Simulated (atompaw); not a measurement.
Pseudopotential generation for carbon: PAW (atompaw), LDA (PW92), scalar-relativistic.

Input for atompaw 4.2.0.5:

```
C 6
LDA-PW scalarrelativistic loggrid 1500 logderivrange -3 5 201
2 2 0 0 0 0
2 1 2
0 0 0
c
v
v
2
2.35 2.20 1.75 1.80
y
0.95
n
y
1.3
n
y
-0.1
n
custom polynom gramschmidtortho besselshape
bessel
0.90
2.35
2.35
2.35
1.85
PWSCFOUT
UPFDX 0.0125d0 UPFXMIN -7.d0 UPFZMESH 6.d0
END
```

Command:

```bash
atompaw < C.input > C.log
```

The program printed (summary file):

```
Completed calculations for C (AE)

 Exchange-correlation type: LDA, Perdew-Wang correlation

 Radial integration grid is logarithmic
 r0 =   1.2320561E-03 h =   7.3923368E-03   n =      1500 rmax =   8.0000000E+01

 Scalar relativistic calculation

 AEatom converged in  27 iterations
   nz     =   6.00
   delta  =       1.981890585544E-17

 All Electron Orbital energies:
  n  l      occupancy      energy
  1  0      2.0000000E+00 -1.9903940E+01
  2  0      2.0000000E+00 -1.0024705E+00
  2  1      2.0000000E+00 -3.9805830E-01

 Total energy
   Total                    :      -74.88119142457285

 ---
 Completed calculations for C (SC)

 Exchange-correlation type: LDA, Perdew-Wang correlation

 Radial integration grid is logarithmic
 r0 =   1.2320561E-03 h =   7.3923368E-03   n =      1500 rmax =   8.0000000E+01

 Scalar relativistic calculation

 SCatom converged in   1 iterations
   nz     =   6.00
   delta  =       2.942812583186E-19

 Valence Electron Orbital energies:
  n  l      occupancy      energy
   2  0      2.0000000E+00 -1.0024705E+00
   2  1      2.0000000E+00 -3.9805830E-01

 Total energy
   Total                    :      -74.88119142410564
   Valence                  :      -17.07637637485317

 PAW parameters:
       lmax =            2
         rc =    2.3522533351134980
        irc =         1023
   rc_shape =    2.2007686153889439
    rc_vloc =    1.7497974461847963
    rc_core =    1.8023473499308509
   Vloc: truncated form - Vps(r)=A.sin(qr)/r for r<rc
   Projector type: polynomial pseudization + Gram-Schmidt ortho.
   Bessel compensation charge shape zeroed at   2.2008E+00

 Number of basis functions     5
 No.   n  nodes  l      Energy         Cp coeff         Occ
  1    2    1    0   -0.1002470E+01  0.1000000E+01  0.2000000E+01
  2  999    2    0    0.9500000E+00  0.1062752E+01  0.0000000E+00
  3    2    0    1   -0.3980583E+00  0.1000000E+01  0.2000000E+01
  4  999    1    1    0.1300000E+01 -0.4016372E-01  0.0000000E+00
  5  999    0    2   -0.1000000E+00  0.1000000E+01  0.0000000E+00

 Eigenvalues of overlap operator (in the basis of projectors):
    1        1.04749968E+00
    2        3.98394327E+00
    3        1.00110405E+01
    4        2.81704884E+01
    5        7.55322949E+01

 Orbital leakage outside PAW augmentation regions
   orb  is_core?  %out_of_sphere
   1 0    T           0.00
   2 0    F          13.65
   2 1    F          23.51

 Summary of PAW energies
   Total valence energy     :    -17.07637851168367
   Smooth energy            :      4.26970940788625
   One center               :    -21.34608791956992
   Smooth kinetic           :      4.03476433519424
   Vloc energy              :      0.63683624413991
   Smooth exch-corr         :     -2.12473530351332
   One-center xc            :     -7.33440906687558
```

The run took about 1.1 s on one core of a shared server CPU.
